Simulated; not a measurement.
Saddle point of C₂H₁₁NSi, singlet (C₂H₉NSi (CN(C)[SiH3]) + H₂ → C₂H₇N (CNC) + SiH₄; bonds formed: Si1–H9, N2–H8; bonds broken: Si1–N2, H8–H9), PBE0-D4/def2-TZVP structure:

Si1  (0.778, 1.194, 0.655)
N2  (-0.020, -0.349, -0.034)
C3  (0.126, -0.520, -1.472)
C4  (-1.356, -0.622, 0.475)
H5  (-0.193, 2.135, -0.037)
H6  (0.539, 1.486, 2.088)
H7  (2.080, 1.589, 0.066)
H8  (0.898, -0.760, 0.644)
H9  (1.732, -0.355, 1.302)
H10  (-0.259, -1.497, -1.775)
H11  (-0.411, 0.258, -2.022)
H12  (1.185, -0.467, -1.734)
H13  (-1.702, -1.596, 0.120)
H14  (-2.068, 0.144, 0.155)
H15  (-1.327, -0.640, 1.567)
(Å)

Energies are electronic, without zero-point energy. Barriers and step energies count from the start structure reached by relaxing down the imaginary mode; all methods use the PBE0-D4 structures, on which another method's saddle can fall below an end. Program: an electronic-structure code. Basis: def2-TZVPP, with def2-QZVPP for the basis limit. Cores are frozen in the correlated methods. B3LYP uses VWN-RPA correlation. Extrapolation: Hartree–Fock as exp(−7.88 √X), correlation as X^−2.97.

| method | barrier (kcal/mol) | step energy (kcal/mol) |
| --- | --- | --- |
| SPW92 | 29.06 | 0.06 |
| PBE-D4 | 36.60 | 1.35 |
| BLYP-D4 | ? | 2.88 |
| r2SCAN-D4 | 39.68 | 2.17 |
| B97M-V | 40.68 | 1.30 |
| PBE0-D4 | 39.36 | 1.07 |
| B3LYP-D4 | ? | 2.39 |
| r2SCAN0-D4 | 41.49 | 1.78 |
| BHLYP-D4 | 47.01 | 1.93 |
| CAM-B3LYP-D4 | 44.14 | 2.02 |
| wB97X-V | 44.00 | 1.62 |
| wB97M-V | ? | 1.69 |
| B2PLYP | 45.25 | 2.54 |
| PBE-QIDH | 42.67 | 1.91 |
| RPA on PBE | 45.02 | 1.95 |
| HF | 56.85 | 1.16 |
| MP2 | 44.80 | 3.94 |
| CCSD | 46.51 | 1.59 |
| CCSD(T) | 44.77 | 2.01 |

(1) Fill in the withheld barriers. (An estimate is asked for; the value comes from the calculation.)

T1 diagnostic: at most 0.012.

## Answers

(1) Computed: BLYP-D4 41.54; wB97M-V 43.37; B3LYP-D4 43.42 kcal/mol. Each is the energy of the saddle less that of the start structure, by the same method.

For comparison, the barrier by CCSD(T) at an estimated basis limit (MP2 extrapolated from triple and quadruple zeta, plus CCSD(T) − MP2 in triple zeta) is 44.68 kcal/mol.

For scale, one of the runs: CCSD(T)/def2-TZVPP, 289 basis functions, launched by `dft run in.yaml --threads 8 --pin off --events-out ev --progress --plain --max-ram 19148MiB`. Hardware: 8 CPU threads of an Arm Neoverse V1, shared host. Wall time 2 min; peak host memory 9 GiB.
